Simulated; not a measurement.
Reaction (redistribution): `CN(C)BO` + `C=C[O][AlH2]` → `BN(C)C` + `C=C[O][AlH][OH]`

Computed with an electronic-structure code on PBE0-D4/def2-TZVP structures; ΔE is electronic, products minus reactants. CBS: MP2 limit from def2 TZ/QZ plus the TZ coupled-cluster correction, frozen cores. DFT in def2-TZVPP. B3LYP here is the variant with VWN-RPA as its local correlation; programs differ in this. Each species was taken in one conformer, which may not be the lowest.

| level | ΔE (kcal/mol) | difference from CCSD(T)/CBS |
| --- | --- | --- |
| PBE-D4 | -5.9 | 2.3 |
| r2SCAN-D4 | -7.1 | 1.1 |
| PBE0-D4 | -5.8 | 2.4 |
| B3LYP-D4 | -7.0 | 1.2 |
| ωB97X-V | -6.6 | 1.6 |
| PBE | -5.9 | 2.3 |
| B3LYP | -7.0 | 1.2 |
| HF/def2-TZVPP | -6.0 | 2.2 |
| MP2/def2-TZVPP | -8.5 | -0.3 |
| SCS-MP2/def2-TZVPP | -8.3 | -0.1 |
| CCSD/def2-TZVPP | -7.6 | 0.6 |
| CCSD(T)/def2-TZVPP | -7.7 | 0.5 |
| HF/def2-QZVPP | -6.2 | 2.0 |
| MP2/def2-QZVPP | -8.9 | -0.7 |
| HF/CBS(def2) | -6.3 | 1.9 |
| CCSD/CBS(def2) | -8.1 | 0.1 |
| CCSD(T)/CBS | -8.2 | 0 |

Largest T1 diagnostic among the species: 0.013.

In def2-TZVPP, CCSD(T) changes the Hartree–Fock value by −1.7 kcal/mol (the triples alone add −0.1 kcal/mol) and MP2 changes it by −2.5 kcal/mol.

CCSD(T)/CBS has its own doubt, a few kJ/mol and more with outer-core shells, so smaller differences from it don't rank the levels.

Wall-clock times of runs on species here (9 to 13 atoms): PBE-D4/def2-TZVPP single point (4 runs), 2.2 to 6.5 s each; r2SCAN-D4/def2-TZVPP single point (4 runs), 4.2 to 10 s each; MP2/def2-QZVPP single point (4 runs), 18 to 55 s each; CCSD(T)/def2-TZVPP single point (4 runs), 73 s to 3.8 min each. They ran on 2 to 4 threads of Arm Neoverse V1 or Arm Neoverse V2 (where recorded). Some hosts were shared, and the program was a development build.
